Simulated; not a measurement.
Reactions of `[CH3][GeH2][CH]=O`.

Calculated with an electronic-structure code (gas phase, PBE0-D4/def2-TZVP geometries, no zero-point term in ΔE). CBS: MP2 limit from def2 TZ/QZ plus the TZ coupled-cluster correction, frozen cores. This one scheme is used for every species. DFT in def2-TZVPP. def2 core potentials past Kr. For Ge, Sc, Se, Sn, Te outer-core shells are correlated without core-valence functions, which leaves a few kJ/mol of doubt a bond. Scalar relativity is left out up to krypton. One conformer a species, not always the lowest.

```tsv
reaction	CCSD(T)/CBS(def2) (kJ/mol)
`[CH3][GeH2][CH]=O` + `OB(O)[TeH]` → `[CH3][GeH2][B](O)O` + `O=C[TeH]`	33
`[CH3][GeH2][CH]=O` + `F[CH2][SnH3]` → `[CH3][GeH]([F])[CH]=O` + `[CH3][SnH3]`	-182
`[CH3][GeH2][CH]=O` + `[CH3][Sc]([F])[Cl]` → `O=[CH][GeH2][Cl]` + `[CH3][Sc]([CH3])[F]`	161
`[CH3][GeH2][CH]=O` + `ClB(Cl)[SeH]` → `O=[CH][GeH2][SeH]` + `CB(Cl)Cl`	-18
`[CH3][GeH2][CH]=O` + `NC(F)S` → `CSC(N)F` + `O=[CH][GeH3]`	?
`[CH3][GeH2][CH]=O` + `BB[SiH2]C` → `[BH2][GeH2][CH]=O` + `CB[SiH2]C`	?
`[CH3][GeH2][CH]=O` + H–F → `[CH3][GeH2][F]` + `C=O`	?
`[CH3][GeH2][CH]=O` + `OB(O)Cl` → `[CH3][GeH2][Cl]` + `O=CB(O)O`	-25
`[CH3][GeH2][CH]=O` + `C#CO[SiH2]F` → `C#C[O][GeH2][CH3]` + `O=C[SiH2]F`	56
`[CH3][GeH2][CH]=O` + `[Se]=C[TeH]` → `[CH3][GeH2][CH]=[Se]` + `O=C[TeH]`	-21
```

(1) Fill in the missing values. (Estimate.)

Largest T1 diagnostic: 0.016, for `O=C[TeH]`.

## Answers

(1) Computed: `[CH3][GeH2][CH]=O` + `NC(F)S` → `CSC(N)F` + `O=[CH][GeH3]`: +25.7 kJ/mol; `[CH3][GeH2][CH]=O` + `BB[SiH2]C` → `[BH2][GeH2][CH]=O` + `CB[SiH2]C`: +7.0 kJ/mol; `[CH3][GeH2][CH]=O` + H–F → `[CH3][GeH2][F]` + `C=O`: -79.4 kJ/mol.

Wall-clock times of runs on species here (2 to 13 atoms): PBE0-D4/def2-TZVPP single point (30 runs), 0.15 to 11 s each; PBE0-D4/def2-TZVP relaxation (30 runs), 0.76 s to 3.4 min each; CCSD(T)/def2-TZVPP single point (30 runs), 0.25 s to 10 min each; PBE0-D4/def2-TZVP vibrational analysis (23 runs), 1.2 s to 4.3 min each. They ran on 2 to 4 threads of various AMD EPYC, Arm Neoverse and Intel Xeon processors (where recorded). Some hosts were shared, so the times are rough. The program was a development build.
